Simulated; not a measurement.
Question: Coulomb parameter of the 5f shell of the protactinium ion Pa2+ in the model configuration [Rn] 5f1 6d2, as a second difference U = [E(n + 1) + E(n - 1) - 2 E(n)] / (1)^2 with all orbitals relaxed. "Bare": the charge of the atom changes with n. "Screened": the 6d shell takes up the change at fixed total charge, which measures U(5f,5f) + U(6d,6d) - 2 U(5f,6d). Method: Dirac Kohn-Sham, PBE, spin-unpolarised, spherical densities, point nucleus; open shells are shared between the two j in proportion to 2j + 1; computed with a radial shooting solver on a logarithmic mesh with Libxc functionals. Estimate both.

Answer: U(bare) = 12.056 eV, U(screened by 6d) = 2.053 eV.

Timing: 5 timed runs behind this took 0.16 to 0.19 s of wall time each (median 0.18 s), on one thread (processor not recorded).
